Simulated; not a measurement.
Reactions of C$_{2}$H$_{2}$F$_{4}$O, SMILES `FC(F)OC(F)F`.

Computed with an electronic-structure code on PBE0-D4/def2-TZVP structures; ΔE is electronic, products minus reactants. CBS: MP2 limit from def2 TZ/QZ plus the TZ coupled-cluster correction, frozen cores. This one scheme is used for every species, atoms too. DFT in def2-TZVPP. Open shells (•) are unrestricted, without spin–orbit coupling. Spin–orbit coupling would lower the free atoms: a little for Cl. Each species was taken in one conformer, which may not be the lowest.

```
                                           reaction  CCSD(T)/CBS(def2) (eV)
              `FC(F)OC(F)F` → `F[C](F)OC(F)F`• + H•                    4.90
`FC(F)OC(F)F` + `CC(O)F` → `CC(F)OC(F)F` + `OC(F)F`                   -0.28
       `FC(F)OC(F)F` + Cl• → `F[C](F)OC(F)F`• + HCl                    0.23
                      `FC(F)OC(F)F` → `FCOC(F)(F)F`                       ?
            `FC(F)OC(F)F` → `F[CH]F`• + `[O]C(F)F`•                    4.63
```

Q: Fill in the missing values. (Estimate.)

A: The calculation gave: `FC(F)OC(F)F` → `FCOC(F)(F)F`: -0.12 eV.

Largest T1 diagnostic: 0.016, for `[O]C(F)F`•.

Wall-clock times of runs on species here: PBE0-D4/def2-TZVP vibrational analysis (7 runs), 1.5 s to 3.9 min each. They ran on 2 to 4 threads of Arm Neoverse V1 or Intel Xeon at 2.5 GHz (where recorded). Some shared hosts; development build.
